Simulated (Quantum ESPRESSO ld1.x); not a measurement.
Am+, configuration [Rn] 5f7 6d1 (not the ground configuration). All-electron calculation, Dirac Kohn-Sham, PBEsol, spin-unpolarised, spherical densities, point nucleus; open shells fill j = l - 1/2 first. Program: ld1.x of Quantum ESPRESSO 7.5.

Spin-orbit splittings of the eigenvalues, e(l+1/2) - e(l-1/2), with zeta = 2 splitting/(2l+1) and mean radii in bohr:

shell,occ.,splitting (eV),zeta (eV),<r> j=l-1/2,<r> j=l+1/2
2p,6,4497,2998,0.04333,0.05398
3p,6,1045,696.6,0.1314,0.1505
3d,10,207.9,83.18,0.1295,0.1351
4p,6,276.9,184.6,0.3015,0.3389
4d,10,50.34,20.13,0.3342,0.3452
4f,14,13.48,3.851,0.3314,0.3367
5p,6,68.21,45.47,0.6494,0.7294
5d,10,10.13,4.053,0.8096,0.8378
5f,7,1.137,0.3248,1.346,1.408
6p,6,10.50,7.000,1.563,1.830
6d,1,0.5137,0.2055,3.061,3.260

Time and hardware: the run behind this took 1.1 s of wall time on one thread (processor not recorded).
